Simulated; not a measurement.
Relative stability

Two relaxed structures of CH$_{3}$BClSi (charge +1), closed shell (PBE0-D4/def2-TZVP; forces vanish, vibrations not checked).

A:

```xyz
7
angstrom
B -0.2445 0.5547 -0.0852
C 0.1334 -0.7731 -0.5769
Si 0.9697 -0.5644 0.9115
Cl -0.2505 -1.7914 -2.0154
H -1.0675 -1.0132 -2.6651
H -0.8544 1.5535 -0.2284
H 1.9060 -1.3693 1.7279
```

B:

```
7
angstrom
B -0.6010 0.7094 -0.2210
C -0.1806 -0.6232 -0.7215
Si 0.7975 -0.4565 0.6728
Cl -0.5998 -1.5705 -2.0049
H -1.2979 1.6483 -0.3862
H 0.1076 0.9766 0.9039
H 1.7743 -0.6840 1.7569
```

Computed with an electronic-structure code (basis: def2-TZVPP); correlated methods freeze the cores. B3LYP uses VWN-RPA correlation.

Q: Which structure is lower at CCSD(T), and by how much? (An estimate is asked for; the value comes from the calculation.)

A: Computed: B, by 30.49 kcal/mol (electronic energy, against the other). By their contacts, A is CH₃BClSi ([ClH][C]1[BH][SiH]1), total charge +1 and B is CH₃BClSi ([Cl][C]1[BH]2[H][SiH]21), total charge +1.

All methods give the same order:

| method | E(B) − E(A) (kcal/mol) |
| --- | --- |
| PBE-D4 | -29.72 |
| r2SCAN-D4 | -30.83 |
| PBE0-D4 | -31.19 |
| B3LYP-D4 | -30.53 |
| wB97M-V | -31.62 |
| HF | -33.80 |
| MP2 | -31.83 |
| CCSD | -31.11 |
| CCSD(T) | -30.49 |

The T1 diagnostic stays at or below 0.016.

Labels in which every atom is bracketed show which atoms are joined, not bond orders.

For scale, one of the runs: CCSD(T)/def2-TZVPP, 188 basis functions, launched by `dft run in.yaml --threads 2 --pin off --events-out ev --progress --plain --max-ram 4352MiB`. Time: 30 s of wall clock on 2 CPU threads of an Arm Neoverse V2; the host was shared. Peak host memory: 1.8 GiB.
